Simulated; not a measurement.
The gradient vanishes at this geometry of [Ti(OH2)6]3+.

```xyz
19

Ti    -0.0001     0.0001     0.0000
O     -0.0197    -0.0164     2.0674
H     -0.2822    -0.7658     2.6382
H      0.1982     0.7169     2.6762
O      0.0195     0.0166    -2.0675
H      0.2847     0.7651    -2.6382
H     -0.1986    -0.7169    -2.6761
O      2.0669    -0.0335    -0.0383
H      2.6848     0.1837     0.6877
H      2.6280    -0.3035    -0.7923
O     -0.0256     2.0671    -0.0419
H     -0.7787     2.6316    -0.3074
H      0.7057     2.6816     0.1669
O     -2.0671     0.0331     0.0385
H     -2.6850    -0.1821    -0.6881
H     -2.6281     0.3025     0.7928
O      0.0256    -2.0670     0.0411
H     -0.7068    -2.6810    -0.1651
H      0.7788    -2.6318     0.3059
```
Charge +3, spin multiplicity 2.

Q: Is this stationary point a minimum or a saddle point for PBE0/def2-SVP, unrestricted? Give the evidence from the Hessian.

A: Minimum. Vibrational wavenumbers (cm⁻¹): 100, 113, 113, 154, 154, 159 (the lowest ones). At this point <S²> = 0.75. The multiplicity was held at 2, as befits the single d electron of Ti(III).
